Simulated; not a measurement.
H3AlB, SMILES `[BH2][AlH-]` (charge -1, multiplicity 3).

Z-matrix (Å, degrees):
```
B
H 1 1.2074
H 1 1.2124 2 115.63
Al 1 2.0647 2 124.10 3 -179.68
H 4 1.6474 1 123.81 2 179.68
```
Charge -1, spin multiplicity 3.

Task: Give the CASSCF energy and the corrected energy for SC-NEVPT2@CASSCF(2e,2o)/aug-cc-pVTZ // B3LYP-D3(BJ)/def2-TZVPD.

Result: 
```json
{
  "CASSCF energy": "-268.2980 Ha",
  "corrected_energy": "-268.4851 Ha"
}
```
